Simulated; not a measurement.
Gas-phase electronic energies from the program, PBE0-D4/def2-TZVP geometries. CCSD(T)/CBS is the MP2 limit (def2-TZVPP, def2-QZVPP) plus CCSD(T) − MP2 in def2-TZVPP, frozen cores. DFT in def2-TZVPP. def2 core potentials past Kr. For I outer-core shells are correlated without core-valence functions, which leaves a few kJ/mol of doubt a bond. Each species was taken in one conformer, which may not be the lowest.

`COB[SiH2][SiH3]` + `C=CI` → `[SiH3]/C=C/I` + `COB[SiH3]`  (formal exchange of groups at the Si–Si bond)

```tsv
level	ΔE (kJ/mol)
ωB97X-V	4.7
SCS-MP2/def2-TZVPP	-5.8
CCSD/def2-TZVPP	2.1
SCS-MP2/def2-QZVPP	-5.8
```

**Question.** What does CCSD(T)/CBS give? (An estimate is asked.)

**Answer.** The program gave: +2.5 kJ/mol. The listed levels differ from it by 2.2, -8.3, -0.4, -8.3 kJ/mol.

Largest T1 diagnostic among the species: 0.015.

CCSD(T)/CBS has its own doubt, a few kJ/mol and more with outer-core shells, so smaller differences from it don't rank the levels.

Wall times of runs on species here (6 to 14 atoms): PBE0-D4/def2-TZVPP single point (4 runs), 1.2 to 4.1 s each; CCSD(T)/def2-TZVPP single point (4 runs), 23 s to 16 min each. They ran on 2 to 4 threads of various Arm Neoverse and Intel Xeon processors. The hosts were shared with other jobs. The program was a development build.
